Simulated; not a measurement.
Correlation energies of C₂H₅AlZn, SMILES `[CH3][Al]1[CH2][Zn]1` by basis set

```xyz
9

C     0.213   -1.774    0.031
Al    0.167    0.118    0.506
C    -0.001    1.800   -0.349
Zn   -1.639    1.678    1.140
H     0.677   -2.384    0.809
H     0.773   -1.919   -0.899
H    -0.805   -2.148   -0.121
H     0.306    2.656    0.270
H     0.309    1.974   -1.386
```

The species carries charge 0 and has multiplicity 1. For Zn the d shell is correlated and the shells below it are frozen. Scalar relativity is left out up to krypton. The structure was optimised at the PBE0-D4/def2-TZVP level. Frozen core, restricted reference.

```tsv
basis	HF (Eh)	MP2 corr.	CCSD corr.	(T)	CCSD(T) total
def2-SVP	-2097.89166	-0.65799	-0.67535	-0.02575	-2098.59276
def2-TZVPP	-2098.31199	-0.94004	-0.92353	-0.03926	-2099.27478
def2-QZVPP	-2098.36337	-1.00311	–	–	–
```

Wall-clock times of runs on this molecule (9 atoms): PBE0-D4/def2-SVP single point, 1.2 s; PBE0-D4/def2-TZVP vibrational analysis, 1.8 min. They ran on 4 threads of Arm Neoverse V1. The hosts were shared, and the program was a development build.
